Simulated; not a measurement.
Ti IV, configuration [Ar] 3d1. Method: Dirac Kohn-Sham, exchange-only LDA, spin-unpolarised, spherical densities, finite nucleus; open shells fill j = l - 1/2 first; Fermi nuclear charge, rms radius 3.5921 fm; computed with a radial shooting solver on a logarithmic mesh with Libxc functionals.

Unscreened Slater integrals over Kohn-Sham orbitals (eV). Large and small components are both included. Empty in this configuration: 3d5/2.

\begin{tabular}{lr}
integral & value \\ \hline
F0(3d3/2,3d3/2) & 19.655 \\
F2(3d3/2,3d3/2) & 9.2495 \\
F0(3d3/2,3p3/2) & 21.179 \\
F2(3d3/2,3p3/2) & 10.122 \\
G1(3d3/2,3p3/2) & 12.612 \\
G3(3d3/2,3p3/2) & 7.6446 \\
F0(3d3/2,3p1/2) & 21.246 \\
G1(3d3/2,3p1/2) & 12.655 \\
F0(3d3/2,3s1/2) & 21.772 \\
G2(3d3/2,3s1/2) & 9.6198 \\
F0(3d3/2,3d5/2) & 19.635 \\
F2(3d3/2,3d5/2) & 9.2416 \\
G2(3d3/2,3d5/2) & 9.2374 \\
G4(3d3/2,3d5/2) & 5.7787 \\
F0(3p3/2,3p3/2) & 23.127 \\
F2(3p3/2,3p3/2) & 11.613 \\
F0(3p3/2,3p1/2) & 23.209 \\
G2(3p3/2,3p1/2) & 11.647 \\
F0(3p3/2,3s1/2) & 23.832 \\
G1(3p3/2,3s1/2) & 15.828 \\
F0(3p3/2,3d5/2) & 21.156 \\
F2(3p3/2,3d5/2) & 10.112 \\
G1(3p3/2,3d5/2) & 12.602 \\
G3(3p3/2,3d5/2) & 7.6382 \\
F0(3p1/2,3p1/2) & 23.292 \\
F0(3p1/2,3s1/2) & 23.921 \\
G1(3p1/2,3s1/2) & 15.886 \\
F0(3p1/2,3d5/2) & 21.223 \\
G3(3p1/2,3d5/2) & 7.6549 \\
F0(3s1/2,3s1/2) & 24.613 \\
F0(3s1/2,3d5/2) & 21.748 \\
G2(3s1/2,3d5/2) & 9.6082 \\
F0(3d5/2,3d5/2) & 19.616 \\
F2(3d5/2,3d5/2) & 9.2338 \\
F4(3d5/2,3d5/2) & 5.7765 \\
\end{tabular}

Cost: the run behind this took 0.06 s (wall time) on one thread of Arm Neoverse V2. The host was shared with other jobs, which can slow a run.
